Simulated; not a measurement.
Values are calculated unless marked as measured or tabulated.
Q: Cf41+, 57 electrons, occupied as [Kr] 4d10 4f10 6d1 (not the ground configuration). Code: a radial shooting solver on a logarithmic mesh with Libxc functionals. Model: scalar-relativistic Kohn-Sham, BLYP, spin-polarised, spherical densities, finite nucleus; open shells are filled with parallel spins first (spin-orbit coupling, left out, can overturn this in heavy ions); Fermi nuclear charge, rms radius 5.84 fm (estimated from 0.836 A^(1/3) + 0.57 fm). Some entries of the table are withheld. Estimate them.

| orbital | occ. | eigenvalue (eV) | <r> (bohr) |
|---|---|---|---|
| 1s down | 1 | -137110.7 | 0.01240 |
| 1s up | 1 | -137110.7 | 0.01240 |
| 2s up | 1 | -27568.24 | 0.05198 |
| 2s down | 1 | -27567.75 | 0.05197 |
| 2p up | 3 | -22669.33 | 0.04933 |
| 2p down | 3 | -22668.88 | 0.04933 |
| 3s up | 1 | -8257.170 | 0.1340 |
| 3s down | 1 | -8250.974 | 0.1339 |
| 3p up | 3 | -6913.840 | 0.1395 |
| 3p down | 3 | -6907.109 | 0.1394 |
| 3d up | 5 | -5864.287 | 0.1272 |
| 3d down | 5 | -5858.934 | 0.1271 |
| 4s up | 1 | -3242.208 | 0.2822 |
| 4s down | 1 | -3233.096 | 0.2824 |
| 4p up | 3 | -2788.208 | 0.3034 |
| 4p down | 3 | -2779.849 | 0.3037 |
| 4d up | 5 | -2380.832 | (1) |
| 4d down | 5 | -2372.545 | (2) |
| 4f up | 7 | (3) | 0.2903 |
| 4f down | 3 | (4) | 0.2909 |
| 6d up | 1 | -856.2076 | 0.9321 |

A: 
(1) 4d up <r> (bohr): 0.3084
(2) 4d down <r> (bohr): 0.3089
(3) 4f up eigenvalue (eV): -1982.044
(4) 4f down eigenvalue (eV): -1972.398

Run time: the run behind this needed 0.25 s of wall time on one thread (processor not recorded).
